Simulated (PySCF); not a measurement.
This PySCF input asks for the NMR shieldings of `OCP1C[C@@H]([SiH3])[C@@H]1[SiH3]`, C4H13OPSi2; the geometry comes from GFN2-xTB.

```python
import basis_set_exchange as bse
import numpy as np
from pyscf import gto, dft
from pyscf.prop import nmr

atoms = """
O     2.348937   -0.874804    1.813157
C     1.564277   -1.508639    0.832329
P     1.459655   -0.442117   -0.715628
C    -0.167701   -1.083161   -1.386829
C    -0.973540    0.078861   -0.772760
Si   -2.382545   -0.421884    0.400190
C     0.205590    0.814965   -0.091524
Si    0.499022    2.596196   -0.678290
H     3.240697   -0.751979    1.468229
H     0.573915   -1.648755    1.273362
H     1.975823   -2.494359    0.564709
H    -0.422818   -2.077115   -1.015919
H    -0.193074   -1.110062   -2.477220
H    -1.396443    0.696596   -1.572645
H    -3.384757   -1.170638   -0.360340
H    -2.958122    0.791600    0.978973
H    -1.853981   -1.278024    1.466154
H     0.166780    0.783425    1.000500
H     1.679882    3.136631   -0.005726
H    -0.691448    3.386930   -0.353635
H     0.700931    2.593278   -2.129167
"""
names = dict.fromkeys(["O", "C", "P", "Si", "H"], "pcSseg-1")
basis = {el: gto.basis.parse(bse.get_basis(n, elements=[el], fmt="nwchem")) for el, n in names.items()}
mol = gto.M(atom=atoms, basis=basis, charge=0, verbose=0)
mf = dft.RKS(mol, xc="PBE0")
mf.grids.level = 2
mf.grids.alignment = dft.numint.BLKSIZE   # the property module wants whole blocks of grid points
mf.conv_tol = 1e-9
mf.kernel()

calc = nmr.RKS(mf)   # GIAO
C = mf.mo_coeff
Co = C[:, mf.mo_occ > 0]
resp = mf.gen_response(singlet=True, hermi=2)
def vind(x):   # induced exchange potential for any number of trial vectors
    d = np.einsum("pi,xij,qj->xpq", C, 2 * x.reshape(-1, C.shape[1], Co.shape[1]), Co, optimize=True)
    return np.einsum("xpq,pi,qj->xij", resp(d - d.transpose(0, 2, 1)), C, Co, optimize=True).ravel()
mo1, _ = nmr.rhf.solve_mo1(calc, with_cphf=vind)
sigma = calc.kernel(mo1)
for i, s in enumerate(sigma):   # ppm
    w = np.linalg.eigvalsh((s + s.T) / 2)
    print("%2d %-2s iso %8.1f  s11 %8.1f  s22 %8.1f  s33 %8.1f" % (i, mol.atom_pure_symbol(i), w.mean(), *w))
```

Question: What are the results?

Answer: 
```
 0 O  iso    309.9  s11    249.4  s22    300.4  s33    380.0
 1 C  iso    111.0  s11     78.5  s22    108.2  s33    146.5
 2 P  iso    337.1  s11    250.4  s22    353.8  s33    407.2
 3 C  iso    169.3  s11    155.0  s22    167.2  s33    185.7
 4 C  iso    165.2  s11    134.9  s22    169.4  s33    191.1
 5 Si iso    409.5  s11    363.4  s22    397.9  s33    467.2
 6 C  iso    171.7  s11    153.4  s22    169.7  s33    192.1
 7 Si iso    414.9  s11    382.9  s22    396.4  s33    465.5
 8 H  iso     31.8  s11     23.2  s22     28.6  s33     43.7
 9 H  iso     27.0  s11     22.7  s22     27.1  s33     31.1
10 H  iso     27.0  s11     22.7  s22     27.2  s33     31.0
11 H  iso     30.3  s11     27.8  s22     27.9  s33     35.0
12 H  iso     29.3  s11     26.0  s22     26.5  s33     35.5
13 H  iso     29.1  s11     26.3  s22     28.3  s33     32.7
14 H  iso     27.8  s11     24.0  s22     25.4  s33     33.9
15 H  iso     27.8  s11     24.0  s22     26.1  s33     33.3
16 H  iso     27.6  s11     23.8  s22     28.0  s33     31.1
17 H  iso     30.0  s11     27.7  s22     29.6  s33     32.7
18 H  iso     27.9  s11     24.0  s22     25.9  s33     33.6
19 H  iso     27.7  s11     23.8  s22     26.1  s33     33.3
20 H  iso     27.7  s11     24.4  s22     26.5  s33     32.1
```

These numbers come from an equivalent density-fitted implementation of the same equations, which agrees with the script to about 0.01 ppm for H and up to a few tenths of a ppm for heavy atoms, so last digits may differ.

Size and cost of the density-fitted run: 222 basis functions, roughly 120 core-seconds.
